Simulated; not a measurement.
Results at the PBE0-D4/def2-TZVP geometry: LUMO energy (PBE/def2-TZVPP) -1.45 eV; size of the dipole moment (B3LYP/def2-TZVPP) 1.79 D; HOMO–LUMO gap (ωB97M-V/def2-TZVPP) 12.27 eV.

Each molecule was computed in one conformer, which needn't be the lowest.

Problem. Which molecule gave them?
A. `B[SiH](C)CO`
B. `FB1OC1[SiH2]Cl`
C. `O[SiH2][BH][GeH3]`
D. `F[Si@H](Cl)[C@H]1BO1`

Solution. B. The others give `F[Si@H](Cl)[C@H]1BO1`: -2.04, 2.02, 11.93; `O[SiH2][BH][GeH3]`: -3.79, 1.18, 8.98; `B[SiH](C)CO`: -3.43, 1.05, 9.09.

B3LYP here is the variant with VWN-RPA as its local correlation; programs differ in this.

Wall-clock times of runs on species here: PBE0-D4/def2-TZVP vibrational analysis (2 runs), 2.2 to 2.5 min each. They ran on 4 threads of AMD EPYC 9B14 or virtual AMD Turin. Shared hosts; development build.
